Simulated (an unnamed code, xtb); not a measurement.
One start relaxed at several levels (xtb for GFN2-xTB, else the unnamed code in def2-TZVP; the unnamed code runs restricted): neopentasilane (intended: SMILES [SiH3][Si]([SiH3])([SiH3])[SiH3]), bond Si3-H11 stretched by 0.9 A.

```xyz
17

Si     0.2272    -1.8437    -1.3996
Si     0.0322    -0.0097     0.0460
Si    -2.2183     0.3165     0.6125
Si     1.2624    -0.4070     1.9963
Si     0.8537     1.8978    -1.0400
H     -0.2686    -3.0859    -0.8029
H      1.6138    -2.1008    -1.7940
H     -0.5290    -1.6600    -2.6403
H     -2.4062     1.4625     1.5054
H     -2.7922    -0.8416     1.3000
H     -3.5838     0.7143    -1.2762
H      0.7827    -1.5825     2.7270
H      2.6834    -0.6391     1.7326
H      1.1959     0.7162     2.9342
H      2.2609     1.7647    -1.4235
H      0.1178     2.1986    -2.2698
H      0.7682     3.1002    -0.2077
```
Charge 0, spin multiplicity 1.

Bonds are judged by distance (1.2 times the sum of covalent radii, 1.32 for bridging hydrogen, 1.5 where pieces are held stiffly; atoms across a flat four-ring of two O, N, S or halogen bridges, and doubly bridged s-block atoms, are not joined).

| level | first stationary point | lowering from it (kcal/mol) | final structure | point group | Si–Si bonds (Å) | Si–H bonds (Å) | lowest mode (cm⁻¹) | rough cost (core-s, shared machine) |
|---|---|---|---|---|---|---|---|---|
| GFN2-xTB | minimum | 0.0 | same bonds | Td | 2.344 | 1.465 | 41 | - |
| PBE | minimum | 0.0 | same bonds | Td | 2.351 | 1.497 | 69 | 800 |
| B3LYP (VWN5) | minimum | 0.0 | same bonds | Td | … | … | 64 | 2000 |

**Question.** Estimate the withheld B3LYP (VWN5) entries.

**Answer.** 
- B3LYP (VWN5), Si–Si bonds (Å): 2.356
- B3LYP (VWN5), Si–H bonds (Å): 1.484
